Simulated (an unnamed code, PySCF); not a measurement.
CH₅GaO₂, SMILES C[O][GaH][OH]. Atoms are numbered in the order given.

```xyz
9

Ga    -0.3708     0.5687     0.0000
H     -1.6266     1.4927     0.0000
O      1.3670     1.0594     0.0000
H      1.4752     2.0278     0.0000
O     -0.5836    -1.2117     0.0000
C      0.4990    -2.1233     0.0000
H      0.4441    -2.7814     0.8971
H      0.4441    -2.7814    -0.8971
H      1.4973    -1.6303     0.0000
```
Charge 0, spin multiplicity 1.

Geometry optimised at PBE-D3(BJ)/def2-SVP. One conformer was computed; it need not be the lowest.

Vertical ionisation energy (IE) and electron affinity (EA) in eV. Rows of orbital energies are one-electron estimates. Where ΔSCF, EOM or ADC give a negative EA the extra electron is unbound and the value depends on the basis.

| level | IE | EA |
|---|---|---|
| −ε(HOMO), −ε(LUMO), r2SCAN/def2-TZVP (PySCF) | 6.53 | 1.08 |
| −ε(HOMO), −ε(LUMO), PBE/def2-TZVP (PySCF) | [?] | [?] |
| ΔSCF, PBE0/def2-SVPD (unnamed code), final states of multiplicity 2 and 2 | 10.03 | -0.78 |
| ΔSCF, PBE/def2-SVPD (unnamed code), final states of multiplicity 2 and 2 | 9.70 | -0.64 |

### Question
Fill in the missing entries. (The exact figures need the calculation; the answer reports its results.)

### Answer

- −ε(HOMO), −ε(LUMO), PBE/def2-TZVP (PySCF), IE: 6.23
- −ε(HOMO), −ε(LUMO), PBE/def2-TZVP (PySCF), EA: 1.38

### Question
What vertical singlet–triplet gap does ΔSCF give with PBE0/def2-SVPD (unnamed code) and with PBE/def2-SVPD (unnamed code)? (Estimate from the structure and the level; the computed values follow.)

### Answer
5.67 and 5.29 eV (triplet above singlet where positive).
